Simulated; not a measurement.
# Ligand exchange: Mg(CH3)Br + C3H7N → Mg(CH3)(NH2) + C3H5Br

Species: Mg(CH3)Br, singlet; C3H7N (allylamine) `C=CCN`, singlet; Mg(CH3)(NH2), singlet; C3H5Br (allyl bromide) `C=CCBr`, singlet. The partners trade Br for NH2: Mg–Br and C–NH2 bonds give way to Mg–NH2 and C–Br.

Shapes, held fixed at every level: PBE0-D4/def2-TZVP. Flexible molecules stand in one conformer, not always the lowest. Programs: an electronic-structure code. Electronic energies: no zero-point or thermal term.

| level | kind | ΔE (kJ/mol) | less CCSD(T)/def2-TZVPP |
| --- | --- | --- | --- |
| HF/def2-SVP | Hartree–Fock | +170.2 | +44.7 |
| SPW92/def2-TZVPP | LDA | +126.1 | +0.6 |
| BHLYP-D4/def2-TZVPP | global hybrid | +138.6 | +13.1 |
| PBE0-D4/def2-TZVPP | global hybrid | +133.9 | +8.4 |
| MP2/def2-SVP | perturbation theory | +149.0 | +23.5 |
| CCSD/def2-TZVPP | coupled cluster or CI | +130.0 | +4.5 |
| CCSD(T)/def2-TZVPP | coupled cluster or CI | +125.5 | 0.0 |

The highest level, CCSD(T)/def2-TZVPP, gives ΔE = +125.5 kJ/mol; the levels span +125.5 to +170.2. The column of differences is taken from that level and isn't an error. No measured value is set beside it here. Relativity is left out for Br unless named. Correlated rows may include outer-core shells of Br, Mg, which these sets cover unevenly.

Timing: 23 timed runs behind this (inputs of 6 to 11 atoms) took 0.75 s to 1.8 min of wall time each (median 2.7 s), on 2 to 4 threads of Intel Xeon Platinum 8488C (where recorded). Some hosts were shared, and the program was a development build.
